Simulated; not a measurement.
PBE exchange is replaced step by step with exact exchange (0 % is PBE, 25 % PBE0; no dispersion term), basis def2-TZVP. System: the cluster Sn2Bi. Charge 0, multiplicity 2. Geometry: r2SCAN-D4/def2-SVP, each spin state at its own.

Geometry of the doublet:

Cartesian coordinates in Å:
```
Bi 0.144 -1.420 -0.718
Sn 1.313 0.568 0.917
Sn -1.457 0.851 -0.199
```

In the def2 sets Bi, Sn take a core potential; there is no spin–orbit coupling. The structure comes from a short search, and lower isomers may exist.

HOMO and LUMO are taken over both spins.

| exact exchange (%) | HOMO (eV) | LUMO (eV) | gap (eV) | ⟨S²⟩ | quartet − doublet (kJ/mol) |
| --- | --- | --- | --- | --- | --- |
| 5 | -5.02 | -4.04 | 0.98 | 0.760 | 119.0 |
| 10 | -5.18 | -3.91 | 1.27 | 0.762 | 118.4 |
| 15 | -5.34 | -3.77 | 1.57 | 0.764 | 117.8 |
| 25 | -5.66 | -3.50 | 2.16 | 0.769 | 116.7 |
| 35 | -5.99 | -3.23 | 2.76 | 0.776 | 115.8 |
| 50 | -6.49 | -2.81 | 3.68 | 0.793 | 114.6 |

**Question.** Estimate the row for 0 %.

**Answer.** 
```csv
exact exchange (%),HOMO (eV),LUMO (eV),gap (eV),⟨S²⟩,quartet − doublet (kJ/mol)
0,-4.87,-4.18,0.69,0.759,119.7
```

Run times: 14 timed runs behind this (inputs of 3 atoms) took 4 to 21 s of wall time each (median 7.5 s), on 2 threads of Arm Neoverse V2. Launch command: `dft run in.yaml --threads 2 --pin off --events-out ev --progress --plain --max-ram 4352MiB`. The hosts were shared with other jobs. The program was a development build.
